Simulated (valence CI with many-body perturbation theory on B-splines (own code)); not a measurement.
## E1 line list for Fl¹⁰¹⁺

Calculated by configuration interaction combined with many-body perturbation theory (CI+MBPT): three valence electrons over a frozen Dirac-Fock core [Ne], a basis of 11 s, 11 p, 9 d, 7 f, 5 g, 2 h, 1 i functions for each j, with the one-electron correlation potential Σ1 (screened to all orders), the two-electron term Σ2, the three-electron term Σ3, Breit, model QED; selected single and double excitations, second order for the rest (own B-spline code, finite nucleus).

No measured spectrum was set against this ion. As an estimate, large intervals hold to a few tenths of a per cent, small ones and those within an open d or f shell to about a per cent. The start configuration was taken from a lighter ion of the sequence.

Lines 201 to 237 of 237 in falling wavelength, among levels below 8698.9 eV, chosen from the strongest by gf and those to the six lowest levels. Wavelengths and rates use the calculated energies. Electric multipoles are in the length gauge, E1 and E2 with the static RPA response of the core. Weak lines are less certain than strong ones. Lines between different terms over intervals too small for the method are left out, as are lines whose strength nearly cancels. The highest levels of a list are the least certain.

Levels are named by their leading jj configuration (3d3/2^4 stands for four electrons in 3d with j = 3/2), which in mixed levels can hold well under half, so a name can repeat and another be missing. Letters in brackets count levels of one name in rising energy.

```csv
λ vac (Å),Upper,Lower,A (s⁻¹),S (a.u.) with core polarisation,S without
2.833,(3s 3p3/2 3d5/2) J=3/2 [a],(3s 3p1/2 3p3/2) J=3/2 [a],3.77e+11,1.69e-05,1.71e-05
2.832,(3s 3p3/2 3d5/2) J=5/2 [b],(3s 3p1/2 3p3/2) J=3/2 [b],5.35e+11,3.60e-05,3.64e-05
2.828,(3p1/2^2 3d3/2) J=3/2,(3s^2 3p1/2) J=1/2,9.99e+10,4.46e-06,4.53e-06
2.822,(3p1/2 3d3/2^2) J=5/2,(3s 3p1/2 3p3/2) J=5/2,1.54e+10,1.03e-06,1.04e-06
2.819,(3p1/2 3p3/2 3d3/2) J=3/2 [b],(3s^2 3p3/2) J=3/2,3.38e+10,1.50e-06,1.52e-06
2.817,(3s 3p3/2 3d5/2) J=3/2 [b],(3s 3p1/2 3p3/2) J=5/2,5.27e+11,2.32e-05,2.35e-05
2.816,(3p1/2 3p3/2 3d3/2) J=5/2 [b],(3s^2 3p3/2) J=3/2,1.91e+11,1.26e-05,1.28e-05
2.815,(3s 3p3/2 3d5/2) J=5/2 [b],(3s 3p1/2 3p3/2) J=5/2,2.17e+11,1.43e-05,1.45e-05
2.811,(3p1/2 3p3/2 3d3/2) J=1/2 [b],(3s^2 3p3/2) J=3/2,6.01e+10,1.32e-06,1.34e-06
2.801,(3p1/2 3d3/2^2) J=5/2,(3s 3p1/2 3p3/2) J=3/2 [a],1.13e+10,7.37e-07,7.46e-07
2.796,(3s 3p3/2 3d5/2) J=3/2 [b],(3s 3p1/2 3p3/2) J=3/2 [a],1.41e+10,6.06e-07,6.13e-07
2.794,(3s 3p3/2 3d5/2) J=5/2 [b],(3s 3p1/2 3p3/2) J=3/2 [a],1.50e+11,9.70e-06,9.81e-06
2.791,(3p1/2 3p3/2 3d3/2) J=3/2 [c],(3s^2 3p3/2) J=3/2,4.90e+10,2.11e-06,2.14e-06
2.786,(3p1/2 3d3/2^2) J=1/2,(3s 3p1/2 3p3/2) J=3/2 [b],2.61e+10,5.58e-07,5.71e-07
2.783,(3p1/2 3d3/2^2) J=3/2,(3s 3p1/2 3p3/2) J=3/2 [b],1.07e+11,4.56e-06,4.63e-06
2.775,(3s 3d3/2^2) J=5/2,(3s^2 3p3/2) J=3/2,5.05e+10,3.19e-06,3.22e-06
2.746,(3p1/2 3d3/2^2) J=3/2,(3s 3p1/2 3p3/2) J=3/2 [a],3.03e+09,1.24e-07,1.24e-07
2.476,(3p1/2 3p3/2 3d5/2) J=1/2,(3s^2 3p3/2) J=3/2,7.85e+09,1.18e-07,1.19e-07
2.475,(3p1/2 3d3/2 3d5/2) J=7/2,(3s 3p1/2 3p3/2) J=5/2,1.53e+10,9.16e-07,9.28e-07
2.467,(3p1/2 3d3/2 3d5/2) J=3/2,(3s 3p1/2 3p3/2) J=5/2,5.94e+09,1.76e-07,1.78e-07
2.457,(3p1/2 3d3/2 3d5/2) J=5/2,(3s 3p1/2 3p3/2) J=3/2 [a],1.08e+10,4.74e-07,4.80e-07
2.451,(3p1/2 3d3/2 3d5/2) J=3/2,(3s 3p1/2 3p3/2) J=3/2 [a],4.94e+09,1.44e-07,1.45e-07
2.449,(3s 3d3/2 3d5/2) J=5/2 [b],(3s^2 3p3/2) J=3/2,1.26e+10,5.48e-07,5.55e-07
2.448,(3p1/2 3d3/2 3d5/2) J=1/2,(3s 3p1/2 3p3/2) J=3/2 [a],2.81e+10,4.07e-07,4.12e-07
2.441,(3s 3d3/2 3d5/2) J=3/2 [b],(3s^2 3p3/2) J=3/2,1.10e+10,3.16e-07,3.20e-07
2.435,(3s 3d3/2 3d5/2) J=1/2,(3s^2 3p3/2) J=3/2,4.43e+10,6.30e-07,6.37e-07
1.764,(3p1/2 3p3/2^2) J=3/2,(3s 3p1/2^2) J=1/2,6.58e+09,7.12e-08,7.17e-08
1.757,(3s 3p3/2 3d3/2) J=3/2 [a],(3s 3p1/2^2) J=1/2,1.01e+10,1.08e-07,1.09e-07
1.755,(3p1/2 3p3/2^2) J=1/2,(3s 3p1/2^2) J=1/2,5.42e+10,2.89e-07,2.91e-07
1.754,(3s 3p3/2^2) J=1/2,(3s^2 3p1/2) J=1/2,6.54e+10,3.48e-07,3.50e-07
1.751,(3s 3p3/2^2) J=3/2,(3s^2 3p1/2) J=1/2,2.13e+10,2.26e-07,2.28e-07
1.604,(3s 3p3/2 3d5/2) J=3/2 [b],(3s 3p1/2^2) J=1/2,8.84e+09,7.20e-08,7.32e-08
1.484,(3p1/2 3d3/2 3d5/2) J=3/2,(3s 3p1/2^2) J=1/2,1.04e+10,6.71e-08,6.76e-08
1.481,(3p1/2 3p3/2 3d5/2) J=3/2 [b],(3s^2 3p1/2) J=1/2,1.77e+10,1.13e-07,1.15e-07
1.479,(3s 3d3/2 3d5/2) J=3/2 [a],(3s^2 3p1/2) J=1/2,9.83e+09,6.28e-08,6.33e-08
1.470,(3s 3d3/2 3d5/2) J=3/2 [b],(3s^2 3p1/2) J=1/2,8.30e+10,5.20e-07,5.25e-07
1.467,(3s 3d3/2 3d5/2) J=1/2,(3s^2 3p1/2) J=1/2,9.09e+10,2.83e-07,2.86e-07
```

Timing: the run behind this took 1.7 min on one thread of Arm Neoverse V1. The host was shared with other jobs, which can slow a run.
